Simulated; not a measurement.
The hassium ion Hs+, 107 electrons, occupied as [Rn] 5f14 6d5 7s2. All-electron calculation, Dirac Kohn-Sham, LDA (Slater exchange, Perdew-Wang correlation), spin-unpolarised, spherical densities, finite nucleus; open shells are shared between the two j in proportion to 2j + 1; Fermi nuclear charge, rms radius 5.97 fm (estimated from 0.836 A^(1/3) + 0.57 fm). Program: a radial shooting solver on a logarithmic mesh with Libxc functionals.

Normalised radial functions P(r) = r R(r) (large component), r in bohr:

r,6p3/2,5f7/2,6d5/2
0.0004656,0.0006,0.0000,0.0000
0.000636,0.0011,0.0000,0.0000
0.0008689,0.0020,0.0000,0.0000
0.001187,0.0034,0.0000,0.0000
0.001609,0.0058,0.0000,0.0000
0.002198,0.0100,0.0000,0.0001
0.003003,0.0170,0.0000,0.0002
0.004102,0.0283,0.0000,0.0006
0.005604,0.0461,0.0000,0.0013
0.007656,0.0727,0.0001,0.0030
0.01046,0.1092,0.0004,0.0067
0.01418,0.1520,0.0013,0.0142
0.01937,0.1928,0.0039,0.0291
0.02646,0.2064,0.0112,0.0559
0.03614,0.1568,0.0302,0.0975
0.04938,0.0179,0.0753,0.1482
0.06746,-0.1747,0.1692,0.1813
0.09216,-0.2800,0.3318,0.1468
0.1249,-0.1340,0.5369,0.0112
0.1706,0.2226,0.6820,-0.1787
0.2331,0.3751,0.5586,-0.2381
0.3185,-0.0123,0.0401,-0.0241
0.4351,-0.5145,-0.6898,0.2962
0.5944,-0.3357,-1.1769,0.3264
0.812,0.4544,-1.1469,-0.0580
1.1,0.9935,-0.7807,-0.5318
1.503,0.8961,-0.3806,-0.7779
2.054,0.4708,-0.1324,-0.7083
2.806,0.1486,-0.0310,-0.4663
3.833,0.0259,-0.0043,-0.2218
5.237,0.0021,-0.0003,-0.0703
7.154,0.0001,0.0000,-0.0130

6p3/2: eigenvalue -50.864 eV, 4 radial nodes at r = 0.0509, 0.142, 0.316, 0.686 bohr, <r> = 1.36 bohr, 90 % of the charge inside 1.95 bohr. 5f7/2: eigenvalue -50.424 eV, 1 radial node at r = 0.324 bohr, <r> = 0.814 bohr, 90 % of the charge inside 1.25 bohr. 6d5/2: eigenvalue -13.584 eV, 3 radial nodes at r = 0.127, 0.326, 0.783 bohr, <r> = 2.02 bohr, 90 % of the charge inside 3.07 bohr.

The calculation behind this took 0.19 s of wall time on one thread (processor not recorded).
